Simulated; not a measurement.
The numbers below are computed, except where a source is named.
The einsteinium ion Es+ inside a hard spherical wall (all orbitals vanish at R), configuration held at [Rn] 5f11 7s1 and not refilled when levels cross. Level of theory: scalar-relativistic Kohn-Sham, LDA (Slater exchange, Perdew-Wang correlation), spin-unpolarised, spherical densities, finite nucleus; Fermi nuclear charge, rms radius 5.85 fm (estimated from 0.836 A^(1/3) + 0.57 fm) (a radial shooting solver on a logarithmic mesh with Libxc functionals). Eigenvalues in eV, with the zero of energy where the potential of the charges vanishes at infinity; a dash marks a level that is unbound or too diffuse for the functional's potential to be trusted. A positive occupied level is held by the wall or, in an anion where self-interaction has pushed it up, behind a barrier. The pressure on the wall is -dE/dV.

R (bohr)  E (hartree)  kinetic (hartree)    e(6s)    e(6p)    e(5f)   e(7s)  e(6d, empty)  e(7p, empty)  pressure (GPa)
free      -33778.0378          41031.649  -65.054  -31.596  -11.521  -9.751        -6.641        -5.260               0
8         -33778.0356          41031.673  -64.958  -31.502  -11.426  -9.633        -6.517        -4.707           0.105
7         -33778.0299          41031.721  -64.799  -31.350  -11.269  -9.388        -6.303        -3.963           0.473
6         -33778.0105          41031.850  -64.437  -31.008  -10.907  -8.682        -5.772        -2.231            2.18
4         -33777.6636          41033.691  -61.344  -28.145   -7.637   0.105        -0.598        13.639            81.7
3.5       -33777.2123          41035.991  -58.650  -25.492   -4.627   8.756         4.043        26.970             264
3         -33776.0183          41041.800  -53.269  -19.686    1.560  27.107        13.581        52.824            1000

Timing: 7 timed runs behind this needed 0.22 to 0.26 s of wall time each (median 0.23 s), on one thread (processor not recorded).
